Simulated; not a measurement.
Values are calculated unless marked as measured or tabulated.
Q: These are the eigenvalues of the occupied orbitals of an atom or ion with whole-number occupations (eV). Code: a radial shooting solver on a logarithmic mesh with Libxc functionals. Model: Dirac Kohn-Sham, PBE, spin-unpolarised, spherical densities, finite nucleus; Fermi nuclear charge, rms radius of each element as measured or else 0.836 A^(1/3) + 0.57 fm.

orbital  eigenvalue
1s1/2     -149644.9
2s1/2     -29254.13
2p1/2     -28367.81
2p3/2     -21882.22
3s1/2     -7748.776
3p1/2     -7331.210
3p3/2     -5797.068
3d3/2     -5140.939
3d5/2     -4850.957
4s1/2     -2214.546
4p1/2     -2017.978
4p3/2     -1597.448
4d3/2     -1287.955
4d5/2     -1214.164
4f5/2     -806.6088
4f7/2     -785.8426
5s1/2     -645.9038
5p1/2     -563.1302
5p3/2     -450.8675
5d3/2     -328.8091
5d5/2     -311.8313
6s1/2     -218.8846
6p1/2     -189.8038
5f5/2     -171.9685
5f7/2     -168.7720
6p3/2     -163.8556

Which element is it, and in what charge state? The configuration may be excited.

A: Z = 102, nobelium, charge +10: No10+ in [Hg] 5f(5/2: 6, 7/2: 2) 6p(1/2: 2, 3/2: 2). The list shows which subshells hold electrons but not how many an open one holds; the 1s level, -5499.3 hartree, gives Z - s = 104.9 by -(Z - s)^2/2, which with screening and relativity narrows Z to a few neighbours, and the depths of the outer levels then fix element, charge and occupations together.

The run behind this needed 0.25 s of wall time on one thread (processor not recorded).
